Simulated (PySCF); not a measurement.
Precursor series Zr OCH3-Br. Isolated molecules, 0 K electronic values unless said otherwise. One relaxed conformer stands for each flexible species; it need not be the lowest.

The LUMO from two functionals at the same geometries (r2SCAN-D4/def2-SVP), both in PySCF: PBE-D3(BJ)/def2-TZVP and B3LYP-D3(BJ)/def2-TZVP. B3LYP has the VWN-RPA correlation part, as in Gaussian. 

| species | B3LYP-D3(BJ)/def2-TZVP (eV) |
|---|---|
| 0 of 4 OCH3 replaced by Br ([Zr(OCH3)4]) | -0.11 |
| 1 of 4 OCH3 replaced by Br ([Zr(OCH3)3(Br)]) | -0.48 |
| 2 of 4 OCH3 replaced by Br ([Zr(OCH3)2(Br)2]) | -1.61 |
| 3 of 4 OCH3 replaced by Br ([Zr(OCH3)(Br)3]) | -2.33 |
| 4 of 4 OCH3 replaced by Br | -3.08 |

What does PBE-D3(BJ)/def2-TZVP give for each?


- 0 of 4 OCH3 replaced by Br ([Zr(OCH3)4]): -0.53
- 1 of 4 OCH3 replaced by Br ([Zr(OCH3)3(Br)]): -1.09
- 2 of 4 OCH3 replaced by Br ([Zr(OCH3)2(Br)2]): -2.16
- 3 of 4 OCH3 replaced by Br ([Zr(OCH3)(Br)3]): -2.87
- 4 of 4 OCH3 replaced by Br: -3.61
Over these rows, drawn at random from the members with no instability flagged (it was tested for open shells, ions and some series alone), PBE minus B3LYP-D3(BJ): mean -0.53 eV, from -0.61 eV to -0.42 eV.
